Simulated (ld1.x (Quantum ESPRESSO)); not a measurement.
# Am (Z = 95) TM: all-electron and pseudo phase curves

Am (Z = 95), norm-conserving Troullier–Martins (Kleinman–Bylander form), made with ld1.x (Quantum ESPRESSO) 7.5 (PBE, fully relativistic). Core [Xe] 4f14 5d10 5f7, reference 6s2 6p6 6d0 7s2 7p0. Waves: 6s (bound): rc 2.50 bohr; 6p (bound): rc 2.80 bohr; 6d (bound, empty): rc 3.05 bohr. Local part: the d channel. Core correction: none.

Open shells are filled in proportion to 2j + 1 (rel_dist='average').

Occupied shells without a wave of their own: 7s. They enter only through the test configuration that unscreens the potential.

The phase is arctan(r·u′/u) with u = r·R(r), unwrapped; energies in Ry, scanned from -6 to 5 Ry. A pole is an energy at which the radial function vanishes at the test radius. The pseudo phase is shifted by a multiple of π to meet the all-electron one at the reference energy, and phase errors are pseudo minus all-electron; the curves can meet again beyond the range given. Levels narrower than the energy grid can be missing from the lists of poles.

Question: For each channel, where are the poles, and over which energies does the pseudopotential scatter like the atom?

Answer:

```json
{"channel": "s", "radius (bohr)": "3.29", "reference energy (Ry)": "-3.72", "poles, all-electron": "-3.70, 1.57", "poles, pseudo": "-3.70, 0.77", "unbroken range about the reference energy with phases within 0.05 rad": "below -1.0", "phase error 1 Ry above the reference energy (rad)": "-0.002"}
{"channel": "p1/2", "radius (bohr)": "3.29", "reference energy (Ry)": "-2.28", "poles, all-electron": "-2.22, 2.50", "poles, pseudo": "-2.22, 2.32", "unbroken range about the reference energy with phases within 0.05 rad": "below 0.1", "phase error 1 Ry above the reference energy (rad)": "-0.002"}
{"channel": "p3/2", "radius (bohr)": "3.29", "reference energy (Ry)": "-1.50", "poles, all-electron": "-1.36, 3.31", "poles, pseudo": "-1.36, 2.73", "unbroken range about the reference energy with phases within 0.05 rad": "below 0.2", "phase error 1 Ry above the reference energy (rad)": "-0.008"}
{"channel": "d3/2", "radius (bohr)": "3.29", "reference energy (Ry)": "-0.11", "poles, all-electron": "0.58", "poles, pseudo": "0.65, 4.99", "unbroken range about the reference energy with phases within 0.05 rad": "not even at the reference energy", "phase error 1 Ry above the reference energy (rad)": "+0.018"}
{"channel": "d5/2", "radius (bohr)": "3.29", "reference energy (Ry)": "-0.08", "poles, all-electron": "0.71", "poles, pseudo": "0.65, 4.99", "unbroken range about the reference energy with phases within 0.05 rad": "not even at the reference energy", "phase error 1 Ry above the reference energy (rad)": "-0.018"}
```

The potential misses its own reference levels by up to 1.1 eV, so it is not fit for use.

Phases in the s channel:

| E (Ry) | all-electron | pseudo |
| --- | --- | --- |
| -6.00 | 1.437 | 1.437 |
| -5.74 | 1.433 | 1.433 |
| -5.48 | 1.429 | 1.429 |
| -5.22 | 1.425 | 1.425 |
| -4.96 | 1.420 | 1.419 |
| -4.70 | 1.414 | 1.413 |
| -4.44 | 1.406 | 1.406 |
| -4.18 | 1.396 | 1.396 |
| -3.92 | 1.373 | 1.372 |
| -3.66 | -1.670 | -1.671 |
| -3.40 | -1.738 | -1.739 |
| -3.14 | -1.755 | -1.756 |
| -2.88 | -1.769 | -1.770 |
| -2.62 | -1.784 | -1.786 |
| -2.36 | -1.801 | -1.803 |
| -2.10 | -1.821 | -1.825 |
| -1.84 | -1.847 | -1.853 |
| -1.58 | -1.881 | -1.892 |
| -1.32 | -1.929 | -1.950 |
| -1.06 | -2.002 | -2.046 |
| -0.80 | -2.125 | -2.237 |
| -0.54 | -2.371 | -2.733 |
| -0.28 | -2.941 | -3.743 |
| -0.02 | -3.780 | -4.310 |
| 0.24 | -4.242 | -4.527 |
| 0.50 | -4.446 | -4.638 |
| 0.76 | -4.555 | -4.709 |
| 1.02 | -4.623 | -4.764 |
| 1.28 | -4.672 | -4.815 |
| 1.54 | -4.709 | -4.869 |
| 1.80 | -4.740 | -4.937 |
| 2.06 | -4.769 | -5.041 |
| 2.32 | -4.797 | -5.242 |
| 2.58 | -4.826 | -5.778 |
| 2.84 | -4.858 | -6.843 |
| 3.10 | -4.898 | -7.372 |
| 3.36 | -4.950 | -7.568 |
| 3.62 | -5.026 | -7.665 |
| 3.88 | -5.153 | -7.723 |
| 4.14 | -5.410 | -7.764 |
| 4.40 | -6.019 | -7.795 |
| 4.66 | -6.879 | -7.819 |
| 4.92 | -7.317 | -7.841 |

The run behind this took 3 s (wall time) on one thread (processor not recorded).
